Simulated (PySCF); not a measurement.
# Ionisation energy of Pa⁷⁰⁺ by level of theory

Pa⁷⁰⁺ [Ar] 3d3 [3d3/2^3, M_J = 3/2] → Pa⁷¹⁺ [Ar] 3d2 [3d3/2^2, M_J = 2], as a difference of total energies. All numbers are calculated (PySCF 2.14, the two-component X2C-1e Hamiltonian, in an even-tempered Gaussian basis (15 s from 25 bohr⁻², ratio 2.8; 13 p from 33 bohr⁻², ratio 2.8; 8 d from 33 bohr⁻², ratio 2.8; 3 f from 100 bohr⁻², ratio 3)). Correlated levels: [Ne] frozen; the 72 highest virtual spinors dropped. "Screened" scales the spin-orbit matrix elements by Boettger's factors to mimic the two-electron term; Breit and QED terms are absent.

```tsv
method	ionisation energy (eV)
GHF (spin-free)	8495.1
GMP2 (spin-free)	8494.9
GHF (screened spin-orbit)	8595.0
GMP2 (screened spin-orbit)	8595.9
```

Breit and QED terms and the two-electron picture change are absent.

The spin-free rows relax to the high-spin LS determinant and lack the spin-orbit shift.

The labels give the starting determinants; with spin-orbit coupling the two ends relaxed to ⟨J²⟩ = 3.75, ⟨L²⟩ = 7.52, ⟨S²⟩ = 2.13 and ⟨J²⟩ = 6.00, ⟨L²⟩ = 10.11, ⟨S²⟩ = 1.61.

For comparison: 8590 ± 60 eV (theoretical estimate listed by NIST; NIST Atomic Spectra Database, ionization energies).
